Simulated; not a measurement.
Compare A (`OB[CH2][AlH2]`) with its isomer B (`[CH3][AlH][BH]O`).

Gas-phase electronic energies from the program, PBE0-D4/def2-TZVP geometries. CBS: MP2 limit from def2 TZ/QZ plus the TZ coupled-cluster correction, frozen cores. Functionals use def2-TZVPP. Each species was taken in one conformer, which may not be the lowest.

A:

Z-matrix (Å, degrees):
```
C
B 1 1.538
Al 1 1.960 2 109.3
H 1 1.096 2 111.3 3 -115.4
H 1 1.094 2 113.3 3 118.7
O 2 1.366 1 119.2 3 -89.5
H 2 1.206 1 122.1 3 87.3
H 3 1.588 1 120.1 2 -67.9
H 3 1.587 1 120.1 2 113.0
H 6 0.959 2 112.9 1 178.5
```

B:

Z-matrix (Å, degrees):
```
C
Al 1 1.964
H 1 1.096 2 110.3
H 1 1.094 2 115.1 3 121.6
H 1 1.096 2 110.4 3 -116.7
B 2 2.172 1 120.3 3 -120.3
H 2 1.596 1 116.9 3 59.6
O 6 1.357 2 121.7 1 0.6
H 6 1.205 2 125.2 1 -179.4
H 8 0.961 6 114.0 2 0.0
```

**Question.** Which is lower in electronic energy at CCSD(T)/CBS, and by how much? (Best estimate.)

**Answer.** The calculation gave: A, by 74.7 kJ/mol.

**Question.** Give E(B) − E(A) in kJ/mol with MP2/def2-TZVPP, PBE-D4, PBE0-D4, CCSD/def2-TZVPP, LDA (SPW92), B2PLYP, ωB97M-V. (Best estimate.)

**Answer.** The program gave: MP2/def2-TZVPP 82.8, PBE-D4 70.7, PBE0-D4 74.6, CCSD/def2-TZVPP 75.2, LDA (SPW92) 79.6, B2PLYP 76.7, ωB97M-V 79.7. None reverses the order clearly.

**Question.** Does the order hold for the free energy at 298.15 K (harmonic terms from PBE0-D4)? (Estimate.)

**Answer.** The program gave: Yes: G(B) − G(A) = +75.2 kJ/mol, for one conformer each. Modes under 60 cm⁻¹, often nearly free rotors, make the harmonic entropy too high.

Largest T1 diagnostic: 0.013.

From PBE to PBE0 (25 % exact exchange), in def2-TZVPP and without D4, E(B) − E(A) moves by +4.2 kJ/mol. At CCSD(T), def2-SVP lies +7.5 kJ/mol from the extrapolated value and def2-TZVPP +0.2 kJ/mol.

Wall times of runs on species here (10 atoms): PBE-D4/def2-TZVPP single point (2 runs), 3.3 to 3.5 s each; PBE0-D4/def2-TZVPP single point (2 runs), 3.3 to 3.6 s each; B97M-V/def2-TZVPP single point (2 runs), 11 to 13 s each; wB97M-V/def2-TZVPP single point (2 runs), 14 to 15 s each; PBE0-D4/def2-TZVP vibrational analysis (2 runs), 2.4 to 2.6 min each; PBE0-D4/def2-TZVP relaxation (2 runs), 91 s to 4.4 min each. They ran on 2 threads of Arm Neoverse V1. The hosts were shared with other jobs. The program was a development build.
